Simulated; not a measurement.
Reactions of `FB(Cl)O[SiH3]`.

Calculated with an electronic-structure code (gas phase, PBE0-D4/def2-TZVP geometries, no zero-point term in ΔE). CCSD(T)/CBS is the MP2 limit (def2-TZVPP, def2-QZVPP) plus CCSD(T) − MP2 in def2-TZVPP, frozen cores. This one scheme is used for every species. DFT in def2-TZVPP. def2 core potentials past Kr. For Ge, Hf outer-core shells are correlated without core-valence functions, which leaves a few kJ/mol of doubt a bond. Scalar relativity is left out up to krypton. Each species was taken in one conformer, which may not be the lowest.

```csv
reaction,PBE-D4 (kJ/mol),B2PLYP (kJ/mol),MP2/CBS(def2) (kJ/mol),CCSD/CBS(def2) (kJ/mol),CCSD(T)/CBS(def2) (kJ/mol)
`FB(Cl)O[SiH3]` + `[NH2][Hf]([F])([F])[Cl]` → `[SiH3]OB(Cl)Cl` + `[NH2][Hf]([F])([F])[F]`,32,44,38,45,42
`FB(Cl)O[SiH3]` + `CCC(C)CO` → `OCB(F)O[SiH3]` + `CCC(C)Cl`,85,88,91,88,88
`FB(Cl)O[SiH3]` + `OBCO` → `OB(F)O[SiH3]` + `OBCCl`,-87,-92,-96,-94,-94
`FB(Cl)O[SiH3]` + `OC(F)(F)F` → `FB(Cl)OC(F)(F)F` + `O[SiH3]`,31,33,31,32,31
`FB(Cl)O[SiH3]` + `C=C[SiH](C)S` → `FB(S)Cl` + `C=C[SiH](C)O[SiH3]`,16,15,15,15,14
`FB(Cl)O[SiH3]` + `C[O][GeH3]` → `COB(F)O[SiH3]` + `[Cl][GeH3]`,-97,-102,-99,-105,-102
`FB(Cl)O[SiH3]` + `CCCCl` → `CB(F)O[SiH3]` + `ClCCCl`,85,87,90,86,86
`FB(Cl)O[SiH3]` + `C[SiH2]C#N` → `C[SiH2]B(F)Cl` + `N#CO[SiH3]`,244,279,291,287,283
```

Largest T1 diagnostic: 0.016, for `[NH2][Hf]([F])([F])[F]`.

Wall-clock times of runs on species here: PBE0-D4/def2-TZVP vibrational analysis (21 runs), 14 s to 7.6 min each. They ran on 2 to 4 threads of various AMD EPYC and Arm Neoverse processors (where recorded), plus one NVIDIA H100 GPU for 2 of the runs. Some shared hosts and GPUs; development build.
